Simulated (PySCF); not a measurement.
**Es⁵⁹⁺: ionisation energy**

Es⁵⁹⁺ [Kr] 4d4 [4d3/2^4, M_J = 0] → Es⁶⁰⁺ [Kr] 4d3 [4d3/2^3, M_J = 3/2], as a difference of total energies. Computed with PySCF 2.14 in an even-tempered Gaussian basis (16 s from 10 bohr⁻², ratio 2.8; 14 p from 13 bohr⁻², ratio 2.8; 9 d from 13 bohr⁻², ratio 2.8; 3 f from 50 bohr⁻², ratio 3), with the two-component X2C-1e Hamiltonian. Correlated levels: [Ar] 3d10 frozen; the 90 highest virtual spinors dropped. "Screened" scales the spin-orbit matrix elements by Boettger's factors to mimic the two-electron term; Breit and QED terms are absent.

| method | ionisation energy (eV) |
| --- | --- |
| GHF (spin-free) | 3821.8 |
| GMP2 (spin-free) | 3821.7 |
| GHF (screened spin-orbit) | 3866.5 |
| GMP2 (screened spin-orbit) | 3867.0 |

Breit and QED terms and the two-electron picture change are absent.

The spin-free rows relax to the high-spin LS determinant and lack the spin-orbit shift.

The labels give the starting determinants; with spin-orbit coupling the two ends relaxed to ⟨J²⟩ = 0.00, ⟨L²⟩ = 2.72, ⟨S²⟩ = 2.72 and ⟨J²⟩ = 3.75, ⟨L²⟩ = 7.68, ⟨S²⟩ = 2.30.

For comparison: 3866 ± 7 eV (theoretical estimate listed by NIST; NIST Atomic Spectra Database, ionization energies).
